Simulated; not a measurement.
Program: an electronic-structure code.

input.yaml

```yaml
crystal:
  periodic: [false, false, false]
  atoms:
    - { symbol: Si, position_ang: [-0.8818, 1.0753, -0.1976] }
    - { symbol: Si, position_ang: [0.4465, -1.0041, 0.6404] }
    - { symbol: F, position_ang: [-1.6238, 0.0048, -1.0955] }
    - { symbol: F, position_ang: [-1.9727, 1.2784, 0.9467] }
    - { symbol: F, position_ang: [-0.9391, 2.3832, -1.0924] }
    - { symbol: H, position_ang: [0.3839, 0.8664, 0.4414] }
    - { symbol: S, position_ang: [1.3793, 0.1876, -0.9073] }
    - { symbol: H, position_ang: [-0.4655, -0.7762, 1.7713] }
    - { symbol: H, position_ang: [-0.2047, -2.0388, -0.1487] }
    - { symbol: H, position_ang: [1.674, -1.3977, 1.3288] }
    - { symbol: H, position_ang: [2.2039, -0.579, -1.6871] }
magnetization:
  spin_polarized: true
basis:
  gaussian: { orbitals: STO-3G }
hamiltonian:
  xc: pbe0
md:
  timestep: 0.5
  n_steps: 25
  ensemble: npt_langevin
  temperature: 300.0
  initial_velocities: maxwell_boltzmann
  seed: 205841
  pressure: 1.0
```

Launched with:

```bash
$ dft run input.yaml --threads 1 --pin off --max-ram 2048MiB --backend cpu --events-out ev --progress --plain --runs-dir out
```

Problem. Does this input run?

Solution. The input was rejected before any iteration.

```
Error: invalid value for `basis.gaussian`: such a run doesn't read md.pressure; remove what it names
```

The PBE0/STO-3G dynamics run behind this (11 atoms in its input) lasted 0.05 s of wall time on one thread of AMD EPYC 7R43 (Zen 3). The host was shared, and the program was a development build.
